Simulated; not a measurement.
Q: Coulomb parameter of the 5d shell of the rhenium ion Re2+ in the model configuration [Xe] 4f14 5d4 6s1, as a second difference U = [E(n + 1) + E(n - 1) - 2 E(n)] / (1)^2 with all orbitals relaxed. "Bare": the charge of the atom changes with n. "Screened": the 6s shell takes up the change at fixed total charge, which measures U(5d,5d) + U(6s,6s) - 2 U(5d,6s). Calculated with a radial shooting solver on a logarithmic mesh with Libxc functionals: scalar-relativistic Kohn-Sham, BLYP, spin-unpolarised, spherical densities, point nucleus. Estimate both.

A: U(bare) = 11.334 eV, U(screened by 6s) = 1.050 eV, against the Slater integral F0(5d,5d) = 14.188 eV with frozen orbitals.

Cost: 5 timed runs behind this took 0.29 to 0.32 s of wall time each (median 0.32 s), on one thread (processor not recorded).
